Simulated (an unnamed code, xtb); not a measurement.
C3H3FSe: 8 structures ranked

8 gas-phase structures of C3H3FSe, from a drawn sample of its isomers (lower ones may exist). Each was relaxed with GFN2-xTB; where two conformers were screened, the lower at r2SCAN-D4/def2-SVP//GFN2-xTB is listed:

A. `FC1=C[Se]C1`, a singlet
B. `FCC=C=[Se]`, a singlet
C. `C=CC(F)=[Se]`, a singlet
D. `FC1=CC[Se]1`, a singlet
E. `C=C(F)C=[Se]`, a singlet
F. `CC#C[Se]F`, a singlet
G. `F/C=C/C=[Se]`, a singlet
H. `F/C=C\C=[Se]`, a singlet

Problem. Make a reasoned guess at their ranking by r2SCAN-D4/def2-SVP//GFN2-xTB single-point energy.

Solution. Calculated order at r2SCAN-D4/def2-SVP//GFN2-xTB: C (0.0), H (4.5), G (4.7), E (5.8), A (9.6), D (10.0), B (14.4), F (36.2) kcal/mol. Less than 1 kcal/mol parts H and G; A and D, so the order within those pairs means little.

Energies above the lowest of each column, in kcal/mol; the last columns are at r2SCAN-D4/def2-SVP geometries and were run for some of them only (a dash: not run or not comparable):

```tsv
structure	GFN2-xTB	HF/STO-3G	r2SCAN-D4/def2-SVP//GFN2-xTB	r2SCAN-D4/def2-SVP	CCSD(T)/def2-SVP + ΔMP2/def2-TZVPP
C	0.0	15.7	0.0	0.0	0.0
H	2.4	22.9	4.5	4.8	4.4
G	1.9	22.8	4.7	4.8	4.3
E	4.1	25.0	5.8	5.8	–
A	2.6	1.2	9.6	–	–
D	3.8	0.0	10.0	–	–
B	6.6	24.2	14.4	–	–
F	6.7	39.5	36.2	–	–
```

CCSD(T)/def2-SVP + ΔMP2/def2-TZVPP puts C lowest of those it was run on; HF/STO-3G picks D. CCSD(T)/def2-SVP + ΔMP2/def2-TZVPP orders those it was run on as C (0.0), G (4.3), H (4.4) kcal/mol. Less than 1 kcal/mol parts G and H, so the order within that pair means little. Flexible structures stand in one conformer each, not always the lowest. Frequencies (r2SCAN-D4/def2-SVP) were run for C, G, H alone. ΔMP2 is the change of the MP2 energy from the smaller to the larger basis.

Over these structures GFN2-xTB departs from r2SCAN-D4/def2-SVP//GFN2-xTB by 5.8 kcal/mol on average once a common shift is removed. The r2SCAN-D4/def2-SVP//GFN2-xTB energy: about 3.3 s on a shared host (unnamed code, xtb 6.7.1).

Hardware used for the timed runs behind this: 2 threads of Intel Xeon at 2.5 GHz (Skylake/Cascade Lake). The machines were shared with other jobs. The unnamed code was a development build.
